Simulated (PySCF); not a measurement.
Computed spin Hamiltonian

Compound: C5H7ClFO (doublet state).
Geometry (GFN2-xTB, Å), atoms numbered from 1 in this order:
```
atom  x, y, z in Å
F1    -3.4149   -1.2837   -0.7155
C2    -2.5492   -0.5397   -0.0173
C3    -1.6827    0.2578   -0.6111
C4    -0.6995    1.1100    0.1343
O5     0.6188    0.9258   -0.3391
C6     1.1663   -0.2951   -0.1435
C7     2.5267   -0.4923   -0.4834
Cl8    3.6818   -0.0469    1.0416
H9    -2.6752   -0.6653    1.0491
H10   -1.6359    0.3059   -1.6889
H11   -0.7526    0.9034    1.2111
H12   -0.9145    2.1690   -0.0396
H13    0.6127   -1.0111    0.4463
H14    2.9030    0.1937   -1.2325
H15    2.8107   -1.5235   -0.6448
```

The hyperfine couplings belong to this conformer and change with its torsions.

As a line formula: `F/C=C/CO[CH]CCl` [radical].

Method used: UKS B3LYP, pcH-1 on C Cl F H O, non-relativistic, mean-field spin-orbit, GIAO (PySCF 2.14.0). Geometry: GFN2-xTB, one conformer, isolated molecule. Couplings are sensitive to structure, and on GFN2-xTB geometries they can be far from those on DFT ones. No stability test was run, so a lower SCF solution isn't excluded.

```
g1, g2, g3      : 2.00229, 2.00332, 2.00824
g_iso           : 2.00461
Form of g       : rhombic: the two nearest values differ by 17 % of g3 − g1
⟨S²⟩            : 0.7555 (exact 0.7500)
Basis functions : 280
```

Hyperfine couplings atom by atom, in MHz; T1 to T3 are the principal values of the dipolar part:

```tsv
atom	isotope	a_iso	of which spin–orbit	T1	T2	T3	Mulliken spin population
F1	19F	1.6	0.0	-3.8	-1.0	4.8	0.00
C2	13C	1.2	0.0	-1.0	-0.1	1.0	0.00
C3	13C	5.8	0.0	-1.6	0.0	1.5	0.01
C4	13C	-5.0	0.0	-1.3	-0.8	2.2	-0.01
O5	17O	-21.7	0.0	-64.4	31.0	33.4	0.13
C6	13C	72.7	0.1	-63.2	-62.5	125.7	0.72
C7	13C	28.1	-0.1	-2.4	-0.5	2.9	-0.04
Cl8	35Cl	61.1	1.7	-40.8	-39.6	80.4	0.21
H9	1H	0.0	0.0	-1.0	-0.9	1.9	0.00
H10	1H	-0.4	0.0	-2.1	-1.9	3.9	0.00
H11	1H	13.0	0.0	-3.2	-2.9	6.1	0.01
H12	1H	-0.7	0.0	-3.1	-2.4	5.6	0.00
H13	1H	-47.5	0.0	-29.0	-1.5	30.5	-0.03
H14	1H	11.1	0.0	-6.0	-1.9	7.9	0.00
H15	1H	18.7	0.0	-6.9	-1.3	8.3	0.01
```

The largest Mulliken spin populations are on C6 (+0.72), Cl8 (+0.21) and O5 (+0.13). The angles at C6 add up to 358.8°, so it is planar; its axial dipolar tensor and the negative coupling of its proton fit spin in a p orbital normal to that plane.

Axes: g1 points within 13° of the C7–Cl8 bond and g2 points within 13° of the O5–C6 bond.

Under fast tumbling the dipolar parts average out, and these isotropic splittings remain: 1 × 35Cl (Cl8, I = 3/2, 4 lines) with 2.18 mT, 1 × 1H (H13, I = 1/2, 2 lines) with 1.69 mT, 2 × 1H (H14/H15, I = 1/2, 3 lines) with 0.53 mT, 2 × 1H (H11/H12, I = 1/2, 3 lines) with 0.22 mT and 1 × 19F (F1, I = 1/2, 2 lines) with 0.06 mT.

Class means assume fast exchange of nuclei equivalent by connectivity; if that motion is slow, each nucleus keeps its own coupling. The 1H value of +6.2 MHz is a mean of couplings from -0.7 to 13.0 MHz in this one geometry, not an average over conformers. The 1H value of +14.9 MHz is a mean of couplings from 11.1 to 18.7 MHz in this one geometry, not an average over conformers.

Main isotope only: 35Cl (natural samples also hold 24 % 37Cl, magnetic too, which adds its own pattern).

The 13C coupling of C6 (72.7 MHz) shows only in satellite lines or after enrichment, since that isotope makes up about 1.07 % of natural carbon.

The 17O coupling of O5 (-21.7 MHz) shows only in satellite lines or after enrichment, since that isotope makes up about 0.038 % of natural oxygen.

Timing: the PySCF run behind this (15 atoms in its input) needed 94 s on one thread of Arm Neoverse V1, with a peak memory of 1 GiB. The host was shared with other jobs, which can slow a run.
